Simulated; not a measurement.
Values are calculated unless marked as measured or tabulated.
Valence configurations of Pa+ (all share [Rn]). Code: a radial shooting solver on a logarithmic mesh with Libxc functionals. Model: scalar-relativistic Kohn-Sham, PBE, spin-polarised, spherical densities, point nucleus; open shells are filled with parallel spins first (spin-orbit coupling, left out, can overturn this in heavy ions). Energies are relative to 5f2 7s2; eigenvalues in eV for spin up.

\begin{tabular}{lrrrrrr}
valence & E (eV) & moment (Bohr magnetons) & e(5f) & e(6d) & e(7p) & e(7s) \\ \hline
5f2 7s2 & 0.000 & 2 & -9.965 & - & - & -9.840 \\
5f2.5 7s1.5 & 0.084 & 3 & -8.024 & - & - & -9.409 \\
5f2 6d1 7s1 & 0.351 & 4 & -8.772 & -8.371 & - & -9.631 \\
5f1.5 7s2 7p0.5 & 2.624 & 2 & -12.754 & - & -6.546 & -10.912 \\
5f2 7s1 7p1 & 3.385 & 4 & -11.225 & - & -6.747 & -10.985 \\
6d2 7s2 & 6.042 & 2 & - & -11.221 & - & -11.141 \\
5f1 7s2 7p1 & 6.290 & 2 & -15.646 & - & -7.277 & -11.929 \\
5f2 7p2 & 7.594 & 4 & -12.397 & - & -7.361 & - \\
7s2 7p2 & 17.042 & 2 & - & - & -8.576 & -13.835 \\
7s1 7p3 & 21.081 & 4 & - & - & -9.248 & -14.698 \\
\end{tabular}

NIST lists [Rn] 5f2 7s2 as the ground configuration; this level of theory agrees among the configurations tried. The energies are those of spherical high-spin densities, not of single terms.

Run times: 10 timed runs behind this took 0.33 to 0.38 s of wall time each (median 0.37 s), on one thread (processor not recorded).
